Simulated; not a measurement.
Program: an electronic-structure code. Geometries: PBE0-D4/def2-TZVP. ΔE: electronic, gas phase. CBS: MP2 limit from def2 TZ/QZ plus the TZ coupled-cluster correction, frozen cores. This one scheme is used for every species. Functionals use def2-TZVPP. Each species was taken in one conformer, which may not be the lowest.

`CCN[SiH2]Cl` + `F[Si](S)(Cl)Cl` → `F[Si](Cl)(Cl)S[SiH2]Cl` + `CCN`  (ligand exchange at the Si–N bond)

`CCN[SiH2]Cl`:

Cartesian coordinates in Å:
```
C -1.566 0.801 0.067
C -0.301 0.494 0.850
N 0.880 0.334 0.019
Si 1.475 -1.158 -0.527
Cl 0.315 -2.099 -1.970
H -1.457 1.730 -0.499
H -2.420 0.919 0.740
H -1.789 0.000 -0.641
H -0.434 -0.430 1.422
H -0.119 1.284 1.588
H 1.113 1.160 -0.512
H 2.798 -0.929 -1.147
H 1.505 -2.105 0.609
```

`F[Si](S)(Cl)Cl`:

Cartesian coordinates in Å:
```
F 0.660 1.430 -0.745
Si -0.035 0.046 -0.425
S 0.770 -0.843 1.297
Cl 0.313 -1.211 -1.970
Cl -2.015 0.444 -0.256
H 0.306 0.134 2.099
```

`F[Si](Cl)(Cl)S[SiH2]Cl`:

Cartesian coordinates in Å:
```
F 0.382 1.751 1.464
Si 0.219 0.181 1.559
Cl 1.051 -0.427 3.297
Cl -1.772 -0.190 1.558
S 1.239 -0.776 -0.009
Si 0.018 -0.137 -1.650
Cl -1.443 -1.501 -2.073
H -0.620 1.157 -1.335
H 0.926 -0.059 -2.812
```

`CCN`:

```xyz
10

C    -0.869    0.422    0.467
C     0.584    0.006    0.289
N     0.900   -0.667   -0.960
H    -1.028    0.921    1.428
H    -1.532   -0.447    0.427
H    -1.177    1.113   -0.323
H     0.880   -0.656    1.109
H     1.231    0.886    0.368
H     0.668   -0.073   -1.747
H     0.342   -1.506   -1.058
```

| level | ΔE (kcal/mol) |
| --- | --- |
| PBE-D4 | -1.0 |
| ωB97X-V | 1.3 |
| r2SCAN | 0.5 |
| HF/def2-TZVPP | 4.1 |
| MP2/def2-TZVPP | 0.8 |
| CCSD(T)/def2-TZVPP | 1.7 |
| HF/def2-QZVPP | 4.3 |
| CCSD/CBS(def2) | 1.5 |

(1) What does CCSD(T)/CBS give? (Best estimate.)

Largest T1 diagnostic among the species: 0.011.

Results:

(1) The calculation gave: +0.8 kcal/mol. The listed levels differ from it by -1.8, 0.5, -0.3, 3.3, 0.0, 0.9, 3.5, 0.7 kcal/mol.

The D4 term adds −1.6 kcal/mol with B3LYP and −0.9 kcal/mol with PBE0; it sums over pairs of atoms, weighted by their polarisabilities, and B3LYP, whose exchange is more repulsive, gets the larger term. In def2-TZVPP, CCSD(T) changes the Hartree–Fock value by −2.4 kcal/mol (the triples alone add −0.7 kcal/mol) and MP2 changes it by −3.3 kcal/mol.

B3LYP here is the variant with VWN-RPA as its local correlation; programs differ in this.

CCSD(T)/CBS has its own doubt, a few kJ/mol and more with outer-core shells, so smaller differences from it don't rank the levels.

Wall-clock times of runs on species here (6 to 13 atoms): PBE-D4/def2-TZVPP single point (4 runs), 1.2 to 9 s each on 2 to 4 threads, plus one NVIDIA H100 GPU for one of the runs; MP2/def2-QZVPP single point (3 runs), 7 to 30 s each on 2 to 4 threads, plus one NVIDIA H100 GPU for one of the runs; CCSD(T)/def2-QZVPP single point, 27 s on one NVIDIA H100 GPU, with 2 threads; PBE0-D4/def2-TZVP vibrational analysis (2 runs), 47 s to 3 min each on 2 to 4 threads. They ran on AMD EPYC 7R13 or Intel Xeon at 2.8 GHz (where recorded). Some hosts and some GPUs were shared, so the times are rough. The program was a development build.
